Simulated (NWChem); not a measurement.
System: C$_{2}$HCl$_{2}$ cation

NWChem input:

```
start job
memory heap 200 mb stack 900 mb global 1100 mb
charge 1
geometry units angstroms noautosym nocenter noautoz
  Cl     0.259895    -2.079979     0.000000
  C     -0.242677    -0.602587     0.000000
  C     -0.678919     0.621355     0.000000
  Cl     0.324676     1.980408     0.000000
  H     -1.778305     0.756121     0.000000
end
basis spherical
  Cl library pcsseg-2
  C library pcsseg-2
  H library pcsseg-2
end
dft
  xc pbe0
  iterations 150
  semidirect filesize 400000000
end
property
  shielding
end
task dft property
```

NWChem printed, in part:

```
             Northwest Computational Chemistry Package (NWChem) 7.3.0
             --------------------------------------------------------

                             Geometry "geometry" -> ""
                             -------------------------

 Output coordinates in angstroms (scale by  1.889725989 to convert to a.u.)

  No.       Tag          Charge          X              Y              Z
 ---- ---------------- ---------- -------------- -------------- --------------
    1 Cl                  17.0000     0.25989500    -2.07997900     0.00000000
    2 C                    6.0000    -0.24267700    -0.60258700     0.00000000
    3 C                    6.0000    -0.67891900     0.62135500     0.00000000
    4 Cl                  17.0000     0.32467600     1.98040800     0.00000000
    5 H                    1.0000    -1.77830500     0.75612100     0.00000000

 Effective nuclear repulsion energy (a.u.)     168.8300290354

                              NWChem Property Module
                              ----------------------

  itol2e modified to match energy
  convergence criterion.

                                 NWChem DFT Module
                                 -----------------

 Summary of "ao basis" -> "ao basis" (spherical)
 ------------------------------------------------------------------------------
       Tag                 Description            Shells   Functions and Types
 ---------------- ------------------------------  ------  ---------------------
 Cl                         pcsseg-2                15       43   5s7p2d1f
 C                          pcsseg-2                12       36   4s5p2d1f
 H                          pcsseg-2                 6       14   3s2p1d

  itol2e modified to match energy
  convergence criterion.

            General Information
            -------------------
          SCF calculation type: DFT
          Wavefunction type:  closed shell.
          No. of atoms     :     5
          No. of electrons :    46
           Alpha electrons :    23
            Beta electrons :    23
          Charge           :     1
          Spin multiplicity:     1
          Use of symmetry is: off; symmetry adaption is: off
          Maximum number of iterations: 150
          AO basis - number of functions:   172
                     number of shells:    60
          Convergence on energy requested:  1.00D-07
          Convergence on density requested:  1.00D-05
          Convergence on gradient requested:  5.00D-04

              XC Information
              --------------
                         PBE0 Method XC Functional
                     Hartree-Fock (Exact) Exchange  0.250
          PerdewBurkeErnzerhof Exchange Functional  0.750
            Perdew 1991 LDA Correlation Functional  1.000 local
           PerdewBurkeErnz. Correlation Functional  1.000 non-local

             Grid Information
             ----------------
          Grid used for XC integration:  fine
          Radial quadrature: Mura-Knowles
          Angular quadrature: Lebedev.
          Tag              B.-S. Rad. Rad. Pts. Rad. Cut. Ang. Pts.
          ---              ---------- --------- --------- ---------
          Cl                  1.00      123          12.0       770
          C                   0.70       70          10.0       590
          H                   0.35       60          11.0       590
          Grid pruning is: on
          Number of quadrature shells:   446
          Spatial weights used:  Erf1

      Superposition of Atomic Density Guess
      -------------------------------------

 Sum of atomic energies:        -994.80465755

 Renormalizing density from      47.00 to     46

      Non-variational initial energy
      ------------------------------

 Total energy =    -982.976735
 1-e energy   =   -1670.841554
 2-e energy   =     519.034789
 HOMO         =      -0.560299
 LUMO         =      -0.417781

------------------------------------------------------------
EAF file 0: "./job.aoints.0" size=193462272 bytes
------------------------------------------------------------
               write      read    awrite     aread      wait
               -----      ----    ------     -----      ----
     calls:      369         0         0         0         0
   data(b): 1.93e+08  0.00e+00  0.00e+00  0.00e+00
   time(s): 0.00e+00  0.00e+00  0.00e+00  0.00e+00  0.00e+00
rate(mb/s): 0.00e+00  0.00e+00
------------------------------------------------------------

[...]

          -----------------------------------------
          Chemical Shielding Tensors (GIAO, in ppm)
          -----------------------------------------

                                NWChem CPHF Module
                                ------------------

  scftype          =     RHF
  nclosed          =       23
  nopen            =        0
  variables        =     3427
  # of vectors     =        3
  tolerance        = 0.10D-03
  level shift      = 0.00D+00
  max iterations   =       50
  max subspace     =       30

 SCF residual:    1.5139016642256727E-004

Iterative solution of linear equations
  No. of variables     3427
  No. of equations        3
  Maximum subspace       30
        Iterations       50
       Convergence  1.0D-04

   iter   nsub   residual    time
   ----  ------  --------  ---------
     1      3    1.08D+00     125.3
     2      6    1.91D-01     138.8
     3      9    1.40D-02     153.5
     4     12    1.31D-03     166.0
     5     15    1.10D-04     180.2
     6     18    1.32D-05     191.6

------------------------------------------------------------
EAF file 0: "./job.aoints.0" size=277872640 bytes
------------------------------------------------------------
               write      read    awrite     aread      wait
               -----      ----    ------     -----      ----
     calls:      530         0         0         0         0
   data(b): 2.78e+08  0.00e+00  0.00e+00  0.00e+00
   time(s): 0.00e+00  0.00e+00  0.00e+00  0.00e+00  0.00e+00
rate(mb/s): 0.00e+00  0.00e+00
------------------------------------------------------------

      Atom:    1  Cl
        Diamagnetic
   1143.8438     -1.8482     -0.0000
     -1.8482   1150.0876      0.0000
     -0.0000      0.0000   1142.6410

        Paramagnetic
   -625.5108    300.1904     -0.0000
    300.1904  -1694.6575     -0.0000
     -0.0000     -0.0000  -1033.8082

        Total Shielding Tensor
    518.3330    298.3422     -0.0000
    298.3422   -544.5699     -0.0000
     -0.0000     -0.0000    108.8328

           isotropic =      27.5320
          anisotropy =    -975.1745

          Principal Components and Axis System
                 1           2           3
             -622.5844    596.3474    108.8328

      1        -0.2530      0.9675      0.0000
      2         0.9675      0.2530     -0.0000
      3         0.0000     -0.0000      1.0000

      Atom:    2  C
        Diamagnetic
    247.5548    -10.5634     -0.0000
    -10.5634    282.5684     -0.0000
     -0.0000     -0.0000    235.7617

        Paramagnetic
   -263.7385    158.2577     -0.0000
    158.2577   -885.6008      0.0000
     -0.0000      0.0000   -434.4721

        Total Shielding Tensor
    -16.1837    147.6943     -0.0000
    147.6943   -603.0324      0.0000
     -0.0000      0.0000   -198.7104

           isotropic =    -272.6422
          anisotropy =    -548.1970

          Principal Components and Axis System
                 1           2           3
             -638.1068   -198.7104     18.8907

      1        -0.2311      0.0000      0.9729
      2         0.9729      0.0000      0.2311
      3        -0.0000      1.0000     -0.0000

      Atom:    3  C
        Diamagnetic
    254.3741      4.2324     -0.0000
      4.2324    270.6130     -0.0000
     -0.0000     -0.0000    235.3671

        Paramagnetic
   -277.6658    -21.5752      0.0000
    -21.5752   -130.2257      0.0000
      0.0000      0.0000   -102.1310

        Total Shielding Tensor
    -23.2917    -17.3428      0.0000
    -17.3428    140.3873      0.0000
      0.0000      0.0000    133.2361

           isotropic =      83.4439
          anisotropy =      88.1412

          Principal Components and Axis System
                 1           2           3
              142.2047    133.2361    -25.1091

      1        -0.1042      0.0000      0.9946
      2         0.9946     -0.0000      0.1042
      3         0.0000      1.0000     -0.0000

      Atom:    4  Cl
        Diamagnetic
   1143.3058      5.4485     -0.0000
      5.4485   1150.6957      0.0000
     -0.0000      0.0000   1140.3517

        Paramagnetic
   -444.7864   -443.5722      0.0000
   -443.5722    -54.1760     -0.0000
      0.0000     -0.0000   -384.7834

        Total Shielding Tensor
    698.5195   -438.1237      0.0000
   -438.1237   1096.5197     -0.0000
      0.0000     -0.0000    755.5683

           isotropic =     850.2025
          anisotropy =     792.7756

          Principal Components and Axis System
                 1           2           3
             1378.7196    755.5683    416.3196

      1        -0.5415     -0.0000      0.8407
      2         0.8407      0.0000      0.5415
      3        -0.0000      1.0000     -0.0000

      Atom:    5  H
        Diamagnetic
     38.2061     -1.7213     -0.0000
     -1.7213     23.5303     -0.0000
     -0.0000     -0.0000     16.4144

        Paramagnetic
    -15.1035      8.8638      0.0000
      8.8638     -3.9154      0.0000
      0.0000      0.0000      3.3450

        Total Shielding Tensor
     23.1026      7.1426      0.0000
      7.1426     19.6149      0.0000
      0.0000      0.0000     19.7593

           isotropic =      20.8256
          anisotropy =      11.8283

          Principal Components and Axis System
                 1           2           3
               28.7111     19.7593     14.0064

      1         0.7865     -0.0000     -0.6176
      2         0.6176      0.0000      0.7865
      3         0.0000      1.0000     -0.0000
```

Level: PBE0/pcSseg-2, GIAO. The geometry was optimised at PBE0/def2-SVP. The printed shielding anisotropy is the first printed principal value minus the mean of the other two.
